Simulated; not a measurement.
Species: Rb4+. Configuration: [Ar] 3d10 4s2 4p2 5p1 (not the ground configuration).

All-electron calculation, Dirac Kohn-Sham, PBE, spin-unpolarised, spherical densities, finite nucleus; open shells fill j = l - 1/2 first; Fermi nuclear charge, rms radius 4.2036 fm. Program: a radial shooting solver on a logarithmic mesh with Libxc functionals.

Energy parts (hartree):
| part | energy |
|---|---|
| total | -2975.51781 |
| kinetic | 3060.61892 |
| electron-nucleus | -7113.75773 |
| Hartree | 1176.51109 |
| exchange-correlation | -98.89009 |

Orbitals (lengths in bohr, moments of r in powers of bohr; <r^-3> diverges for s and p1/2; r(90%) holds 90 % of the orbital's charge):
orbital  occ.  eigenvalue (hartree)  r(90%)       <r^4>      <r>  <r^-3>  small-component weight
1s1/2       2             -554.5587  0.0721  0.00001234  0.04029       -                1.81e-02
2s1/2       2             -76.01878   0.275    0.002397   0.1775       -                3.61e-03
2p1/2       2             -69.16392   0.249    0.001631   0.1522       -                3.61e-03
2p3/2       4             -66.92916   0.255    0.001780   0.1563    1566                3.51e-03
3s1/2       2             -13.16444   0.757      0.1401   0.5097       -                9.00e-04
3p1/2       2             -10.70606   0.777      0.1548   0.5105       -                8.48e-04
3p3/2       4             -10.36922   0.792      0.1673   0.5209   238.5                8.23e-04
3d3/2       4              -6.06609   0.844      0.2218   0.5194   32.00                7.07e-04
3d5/2       6              -6.00858   0.850      0.2277   0.5231   30.84                7.00e-04
4s1/2       2              -3.10005    1.94       6.026    1.338       -                1.90e-04
4p1/2       2              -2.45295    2.14       9.011    1.466       -                1.61e-04
4p3/2       0              -2.40665    2.18       9.569    1.489   33.05                1.57e-04
4d3/2       0              -1.45370    2.85       27.52    1.901   3.128                1.02e-04
4d5/2       0              -1.44815    2.86       27.94    1.908   3.031                1.02e-04
4f5/2       0              -0.74409    4.54       173.3    3.026  0.1095                3.25e-05
4f7/2       0              -0.74400    4.54       173.4    3.027  0.1093                3.24e-05
5s1/2       0              -1.21288    4.10       123.8    2.913       -                5.88e-05
5p1/2       1              -1.01765    4.56       188.5    3.231       -                5.05e-05
5p3/2       0              -1.00600    4.60       196.4    3.266   8.352                4.98e-05
6p1/2       0              -0.54541    7.79        1657    5.606       -                2.59e-05
6p3/2       0              -0.54035    7.85        1712    5.653   3.621                2.56e-05

The highest occupied level is 5p1/2 at -27.692 eV. The configuration is held as typed, so some empty levels lie below it. The density falls to 0.001 e/bohr^3 at r = 4.22 bohr.

Timing: the run behind this took 0.11 s (wall time) on one thread of Arm Neoverse V2. The host was shared, so the time is rough.
